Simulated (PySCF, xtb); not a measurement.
Ge(H)3(NCO) (CH3GeNO), SMILES O=C=[N][GeH3].

xtb 6.7.1 with GFN2-xTB at its own geometry gives an orbital gap of 6.52 eV and a dipole moment of 2.81 D.

The structure is a stationary point at B3LYP-D3(BJ)/def2-SVP.

Problem. What does B3LYP/def2-TZVPD in PySCF give? (An estimate is asked for; the answer gives what the named calculation found.)

Solution. gap 7.64 eV (levels -8.16 and -0.52 eV), dipole 3.26 D.
